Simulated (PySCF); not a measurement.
Several structures and their simulated spectra, in scrambled order.

A. `CCn1ccnn1`
B. SMILES C[C@H]1OC1(C#N)C#N
C. `C=C[C@@]1(C#N)CC[SiH2]OC1`

Spectrum 1. 1H NMR (300 MHz, computed): δ 7.81 (m, 1H), 7.54 (m, 1H), 4.54 (q, 2H), 1.47 (t, 3H). 13C{1H} NMR (computed): δ 138.7 (CH), 127.8 (CH), 46.5 (CH2), 20.8 (CH3).

Spectrum 2. 1H NMR (300 MHz, computed): δ 6.12 (m, 1H), 5.97 (m, 1H), 5.92 (m, 1H), 5.09 (m, 1H), 4.80 (m, 1H), 4.59 (m, 1H), 4.22 (m, 1H), 2.48 (m, 1H), 2.21 (m, 1H), 1.21 (m, 1H), 0.45 (m, 1H). 13C{1H} NMR (computed): δ 143.5 (CH), 128.5 (CH2), 125.9 (C), 69.2 (CH2), 38.7 (C), 34.8 (CH2), 8.0 (CH2).

Spectrum 3. 1H NMR (300 MHz, computed): δ 3.39 (m, 1H), 1.70 (d, 3H). 13C{1H} NMR (computed): δ 118.9 (C), 118.4 (C), 65.6 (CH), 33.0 (C), 18.4 (CH3).

[PySCF: σ from GIAO-PBE0/pcSseg-1; geometry: GFN2-xTB; no relativistic terms; in vacuum; one conformer; one averaged value for each set of equivalent atoms]

Scale: TMS for 1H and 13C (reference shieldings calculated alike). Where no couplings were computed, multiplicities follow the n + 1 count of equivalent neighbours, and m marks all less simple cases (inequivalent or close neighbours, rings, F or P nearby). Shifts are as computed. Against solution values, carbons near 30 ppm lie about +3 ppm off and those near 130 ppm about +5 ppm. Of 1211 compounds with measured shifts, 218 miss one by over three times the rms of a fit or turn the order of signals round; such compounds aren't used in these exercises.

Problem. Match each spectrum to its structure.

Solution. 1–A, 2–C, 3–B.

- Spectrum 1 (A): 4 13C signals; δC 46.5 is an sp3 CH2 bonded to N; δC 20.8 is a methyl carbon.
- Spectrum 2 (C): 7 13C signals; δC 143.5 is an alkene CH; δC 128.5 is a terminal =CH2 carbon.
- Spectrum 3 (B): 5 13C signals; δC 118.9 is a nitrile carbon; δC 118.4 is a nitrile carbon.

Run times: 3 timed runs behind this (PBE0/pcSseg-1 NMR shielding; inputs of 12 to 21 atoms) needed 14 s to 4 min of wall time each, on one thread of Arm Neoverse V1 or Intel Xeon at 2.5 GHz (where recorded). Some hosts were shared with other jobs.
